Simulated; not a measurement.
Two members of one family (Series SiH2MeX), computed with an electronic-structure code in the gas phase. Binding counts from free atoms in the multiplicity of their measured ground term, without zero-point energy. A dash marks a value that wasn't run or was left out as unsound. The structures are stationary points that may keep the symmetry of their start.

First: SiH2Me(SiH3) (singlet, charge 0, r2SCAN-D4/def2-SVP geometry).

Cartesian coordinates in Å:
```
Si -0.089 0.764 0.409
H 0.004 2.110 -0.243
H -0.727 0.959 1.750
C 1.630 0.013 0.607
H 2.276 0.668 1.214
H 2.115 -0.130 -0.371
H 1.577 -0.967 1.107
Si -1.469 -0.617 -0.897
H -0.895 -0.776 -2.270
H -2.847 -0.048 -1.026
H -1.576 -1.976 -0.281
```

```json
{"level": "LDA (SPW92)/def2-TZVP", "HOMO (eV)": "-6.97", "LUMO (eV)": "-0.85", "gap (eV)": "6.12", "vertical IE (eV)": "–", "vertical triplet (eV)": "–", "binding per atom (eV)": "3.63"}
{"level": "PBE-D4/def2-SVP", "HOMO (eV)": "-6.91", "LUMO (eV)": "-0.36", "gap (eV)": "6.55", "vertical IE (eV)": "–", "vertical triplet (eV)": "–", "binding per atom (eV)": "3.28"}
{"level": "PBE-D4/def2-TZVP", "HOMO (eV)": "-6.91", "LUMO (eV)": "-0.68", "gap (eV)": "6.22", "vertical IE (eV)": "9.87", "vertical triplet (eV)": "5.80", "binding per atom (eV)": "3.28"}
{"level": "r2SCAN-D4/def2-TZVP", "HOMO (eV)": "-7.16", "LUMO (eV)": "-0.35", "gap (eV)": "6.81", "vertical IE (eV)": "9.95", "vertical triplet (eV)": "5.90", "binding per atom (eV)": "3.30"}
{"level": "PBE0-D4/def2-SVP", "HOMO (eV)": "-8.07", "LUMO (eV)": "0.44", "gap (eV)": "8.51", "vertical IE (eV)": "–", "vertical triplet (eV)": "–", "binding per atom (eV)": "3.27"}
```

Second: SiH2Me(vinyl) (singlet, charge 0, r2SCAN-D4/def2-SVP geometry).

```csv
atom,x (Å),y (Å),z (Å)
Si1,-0.0893,-0.6499,-0.5703
H2,0.1044,-0.0358,-1.9221
H3,0.2722,-2.1011,-0.6553
C4,-1.8869,-0.5026,-0.0320
H5,-2.5541,-1.0355,-0.7286
H6,-2.1999,0.5530,0.0024
H7,-2.0336,-0.9339,0.9707
C8,1.0576,0.2142,0.6309
C9,1.8532,1.2456,0.3063
H10,1.0807,-0.1357,1.6749
H11,1.8878,1.6466,-0.7149
H12,2.5079,1.7351,1.0381
```

Estimate the same table for the second.


```tsv
level	HOMO (eV)	LUMO (eV)	gap (eV)	vertical IE (eV)	vertical triplet (eV)	binding per atom (eV)
LDA (SPW92)/def2-TZVP	-6.85	-1.66	5.19	–	–	4.35
PBE-D4/def2-SVP	-6.59	-1.23	5.35	–	–	3.95
PBE-D4/def2-TZVP	-6.69	-1.44	5.25	9.67	4.22	3.93
r2SCAN-D4/def2-TZVP	-6.90	-1.22	5.68	9.69	3.93	3.89
PBE0-D4/def2-SVP	-7.75	-0.23	7.52	–	–	3.91
```

Time and hardware: 22 timed runs behind this (inputs of 11 to 12 atoms) took 1 to 37 s of wall time each (median 4.9 s), on 4 threads of Intel Xeon at 2.5 GHz. For example: PBE-D4/def2-SVP single point (2 runs), 1 to 3 s each; PBE0-D4/def2-SVP single point (2 runs), 1.2 to 4.9 s each; PBE-D4/def2-TZVP single point (6 runs), 2.2 to 11 s each; PBE0-D4/def2-TZVP single point (2 runs), 1.9 to 11 s each; r2SCAN-D4/def2-TZVP single point (6 runs), 2.6 to 15 s each; r2SCAN-D4/def2-SVP relaxation (2 runs), 11 to 37 s each. Launch command: `dft run in.yaml --threads 4 --pin off --events-out ev --progress --plain --max-ram 3916MiB`. Each time covers all that its run computed. The hosts were shared, and the program was a development build.
